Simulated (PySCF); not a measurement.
C₈H₈F₂O.
Z-matrix (Å and degrees, GFN2-xTB geometry), rows numbered from 1:
```
C 
C   1  1.3219
C   2  1.4978  1  123.90
C   2  1.5180  1  121.17  3   179.98
F   4  1.3863  2  109.96  1   -13.32
C   4  1.5370  2  113.12  1   109.93
C   6  1.5234  4  105.94  2   110.36
O   7  1.2020  6  125.82  4  -168.99
C   7  1.4717  6  107.00  4    10.07
C   9  1.3315  7  109.55  6    -5.70
F  10  1.3256  4  119.47  2    64.01
H   1  1.0756  2  122.02  3  -179.11
H   1  1.0759  2  121.06  3     0.16
H   3  1.0890  2  111.28  1  -132.64
H   3  1.0860  2  110.09  1   -11.64
H   3  1.0903  2  110.36  1   107.80
H   6  1.0893  4  113.47  2   -12.46
H   6  1.0918  4  109.24  2  -132.69
H   9  1.0743  7  123.40  6   174.95
```

NICS = −σ at a ghost point: NICS(0) at the centroid of the ring atoms, NICS(1) 1 Å to either side along the normal of their mean plane, zz for the tensor component along that normal. Level: GIAO PBE0/pcSseg-1 (PySCF, non-relativistic, gas phase) on the GFN2-xTB geometry, one conformer.

Ring bond lengths (Å), with Mayer bond orders in brackets: C4–C6 1.537 (0.96), C6–C7 1.523 (0.98), C7–C9 1.472 (1.01), C9–C10 1.331 (1.68), C10–C4 1.514 (0.97).

Problem. Give the NICS values of each ring in ppm.

Solution. 
```tsv
ring	type	NICS(0)	NICS(1), two faces	NICS(1)zz, two faces	rms pucker (Å)	centre to ring atoms, mean (Å)
C4–C6–C7–C9–C10	5-membered carbocycle; formal bonds 1 double, 4 single	-0.7	-2.4 / -3.9	-1.4 / -6.8	0.05	1.25
```

Problem. What do they say, and how far can they be read as aromaticity?

Solution. 
- C4–C6–C7–C9–C10: mean NICS(1)zz -4.1 ppm, shielded. C4, C6 have four or more neighbours, so the value isn't read as a sign of a π ring current. The two faces differ by 5.4 ppm, so no symmetry operation interchanges them.

Problem. What field does 7.05 T along the ring normal induce along that normal at the second NICS(1) probe listed for ring C4–C6–C7–C9–C10, 1 Å off the ring?

Solution. NICSzz × B0 = -6.8 ppm × 7.05 T = -48 μT, against the applied field.

Problem. List the ring angles and the Hirshfeld charges of the ring atoms.

Solution. 
- C4–C6–C7–C9–C10: C4 102.2° (+0.098 e), C6 105.9° (-0.087 e), C7 107.0° (+0.152 e), C9 109.5° (-0.073 e), C10 114.1° (+0.113 e); sum 538.9° against 540° for a flat convex ring.

The PBE0/pcSseg-1 NMR shielding run behind this (19 atoms in its input) took 77 s of wall time on one thread of Intel Xeon Platinum 8375C, with a peak memory of 1.1 GiB. The machine was shared with other jobs, which can slow a run.
